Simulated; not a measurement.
Problem. All-electron atom: Th XIV in [Xe] 4f14 5d(3/2: 3, 5/2: 6). Calculated with a radial shooting solver on a logarithmic mesh with Libxc functionals: Dirac Kohn-Sham, BLYP, spin-unpolarised, spherical densities, finite nucleus; Fermi nuclear charge, rms radius 5.7848 fm. Some entries of the table are withheld. Estimate them.

| orbital | occ. | eigenvalue (Ry) | <r> (bohr) | <r^2> (bohr^2) |
|---|---|---|---|---|
| 1s1/2 | 2 | -8075.965 | 0.01411 | 0.0002787 |
| 2s1/2 | 2 | -1508.233 | 0.05847 | 0.004120 |
| 2p1/2 | 2 | -1455.265 | 0.04745 | (1) |
| 2p3/2 | 4 | -1202.884 | 0.05741 | (2) |
| 3s1/2 | 2 | -388.9706 | 0.1521 | 0.02663 |
| 3p1/2 | 2 | -364.5954 | 0.1430 | (3) |
| 3p3/2 | 4 | -306.7824 | 0.1610 | (4) |
| 3d3/2 | 4 | -267.3446 | 0.1390 | 0.02266 |
| 3d5/2 | 6 | -255.4750 | 0.1443 | 0.02431 |
| 4s1/2 | 2 | -108.6670 | 0.3314 | 0.1241 |
| 4p1/2 | 2 | -97.70075 | (5) | 0.1241 |
| 4p3/2 | 4 | -82.77329 | (6) | 0.1521 |
| 4d3/2 | 4 | -65.07143 | 0.3637 | 0.1525 |
| 4d5/2 | 6 | -62.30547 | 0.3746 | 0.1615 |
| 4f5/2 | 6 | -39.08377 | 0.3662 | 0.1574 |
| 4f7/2 | 8 | -38.37612 | 0.3716 | 0.1619 |
| 5s1/2 | 2 | -34.88879 | 0.6912 | 0.5334 |
| 5p1/2 | 2 | -30.65157 | 0.7185 | 0.5785 |
| 5p3/2 | 4 | -27.09482 | 0.7909 | 0.7000 |
| 5d3/2 | 3 | -20.73811 | (7) | (8) |
| 5d5/2 | 6 | -20.17765 | (9) | (10) |

Solution. 
(1) 2p1/2 <r^2> (bohr^2): 0.002849
(2) 2p3/2 <r^2> (bohr^2): 0.004016
(3) 3p1/2 <r^2> (bohr^2): 0.02396
(4) 3p3/2 <r^2> (bohr^2): 0.03012
(5) 4p1/2 <r> (bohr): 0.3300
(6) 4p3/2 <r> (bohr): 0.3660
(7) 5d3/2 <r> (bohr): 0.8725
(8) 5d3/2 <r^2> (bohr^2): 0.8582
(9) 5d5/2 <r> (bohr): 0.8951
(10) 5d5/2 <r^2> (bohr^2): 0.9026

The run behind this took 0.24 s of wall time on one thread (processor not recorded).
